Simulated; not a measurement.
A geometry optimisation was started from the structure below. [C4H11Ge]+ (intended: bonds 3 C–C, 1 C–Ge, 8 C–H, 3 Ge–H), positions of C4 and Ge5 exchanged.

```xyz
16

C     -1.0484     1.4046     0.0693
C     -0.6283     0.0060    -0.0641
C     -1.1350    -0.9741     0.9063
C      2.1344    -0.1412    -0.1697
Ge     0.2378    -0.3864    -1.0893
H     -2.0694     1.4948    -0.3110
H     -0.4286     2.0839    -0.5140
H     -1.0852     1.7246     1.1102
H     -0.4880    -1.8468     0.9891
H     -2.1021    -1.3390     0.5471
H     -1.3106    -0.5353     1.8870
H      0.2400    -1.4445    -1.3454
H      0.3000     0.2747    -1.9513
H      2.1768    -1.1894     0.8960
H      3.0416    -0.3858    -1.3325
H      2.1648     1.2538     0.3724
```
Charge +1, spin multiplicity 1.

Problem. Describe the outcome of relaxing it with PBE0/def2-TZVP, restricted as run.

Solution. After 16 energy evaluations the energy has fallen by 1761.3 kJ/mol and it settles, with no atom migrating, into the isomer that the exchange set up, SMILES [CH3][GeH2][C+](C)C. Against the start: Newly counted as bonds: C4–H14 (1.50 → 1.09 Å), C4–H15 (1.49 → 1.09 Å), C4–H16 (1.50 → 1.09 Å). The end point (C1): not proven a minimum (small imaginary modes left: 13i cm⁻¹).

Final geometry:
```xyz
16

C     -1.1539     1.4667     0.2866
C     -0.7281     0.0895     0.1934
C     -1.2877    -0.9073     1.0790
C      2.3319    -0.1791    -0.3290
Ge     0.6123    -0.4495    -1.2046
H     -1.9849     1.4995    -0.4539
H     -0.4319     2.1865    -0.1062
H     -1.5754     1.7620     1.2487
H     -0.5890    -1.7210     1.3003
H     -2.0501    -1.4114     0.4475
H     -1.7829    -0.5228     1.9707
H      0.2887    -1.9132    -1.5116
H      0.3507     0.5054    -2.3715
H      2.4284    -0.8177     0.5484
H      3.1043    -0.4525    -1.0501
H      2.4674     0.8646    -0.0477
```

Another start of this set ends 74.5 kJ/mol lower at this level (the intended structure, bonds 3 C–C, 1 C–Ge, 8 C–H, 3 Ge–H; Cs). Bonds are judged by distance (1.2 times the sum of covalent radii, 1.32 for bridging hydrogen, 1.5 where pieces are held stiffly; atoms across a flat four-ring of two O, N, S or halogen bridges, and doubly bridged s-block atoms, are not joined).
